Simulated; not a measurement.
Consider the formal exchange of groups at a C–C bond: `CC(C)C(C)Cl` + `CC[Si]Cl` → `CC(C)[Si]Cl` + `CCC(C)Cl`.

Gas-phase electronic energies from the program, PBE0-D4/def2-TZVP geometries. CCSD(T)/CBS is the MP2 limit (def2-TZVPP, def2-QZVPP) plus CCSD(T) − MP2 in def2-TZVPP, frozen cores. Each species was taken in one conformer, which may not be the lowest.

```
      species  CCSD(T)/CBS(def2) energy (Eh)
`CC(C)C(C)Cl`                     -656.68550
   `CC[Si]Cl`                     -827.97738
`CC(C)[Si]Cl`                     -867.23764
   `CCC(C)Cl`                     -617.42376
```

Task: Work out ΔE.

Result: ΔE = (-867.23764) + (-617.42376) − (-656.68550) − (-827.97738) = 0.00148 Eh = +3.9 kJ/mol.

Largest T1 diagnostic among the species: 0.012.

Leaving LDA and LC-ωPBE aside and taking each functional with its dispersion term where it has one, the values, not all of them listed here, spread over 4.7 kJ/mol, from BLYP-D4 to B97M-V. LDA lies +4.1 kJ/mol from PBE without D4.

Wall-clock times of runs on species here: PBE0-D4/def2-TZVP vibrational analysis (3 runs), 2.5 to 3.3 min each. They ran on 2 to 4 threads of Arm Neoverse V1 or Arm Neoverse V2 (where recorded). Some shared hosts; development build.
